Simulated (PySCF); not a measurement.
Ga(H)3(OH2) (GaH5O), SMILES O.[GaH3] (of its parts, which are bonded in the computed structure), neutral, multiplicity 1. Atoms are numbered in the order given.

```xyz
7

Ga    -0.5114    -0.0061     0.0000
H     -0.5732    -0.8161     1.3560
H     -0.5732    -0.8161    -1.3560
H     -0.8566     1.5261     0.0000
O      1.7164     0.1214     0.0000
H      2.0628    -0.3374     0.7752
H      2.0628    -0.3374    -0.7752
```
Charge 0, spin multiplicity 1.

Coordinates come from a B3LYP-D3(BJ)/def2-TZVP optimisation.

Vertical ionisation energy (IE) and electron affinity (EA) in eV. Rows of orbital energies are one-electron estimates. Where ΔSCF, EOM or ADC give a negative EA the extra electron is unbound and the value depends on the basis.

```csv
level,IE,EA
"−ε(HOMO), −ε(LUMO), HF/def2-TZVPD (PySCF)",10.87,-1.07
ADC(2)/aug-cc-pVDZ (PySCF),10.33,-0.21
```

Question: Beyond the first one, list the lowest photoelectron lines from PySCF with ADC(2)/aug-cc-pVDZ with their pole strengths (two spins summed). (An estimate is asked for; the answer gives what the named calculation found.)

Answer: 10.46 eV (1.87), 12.67 eV (1.78), 14.37 eV (1.79), 16.22 eV (1.77), 19.54 eV (1.78).
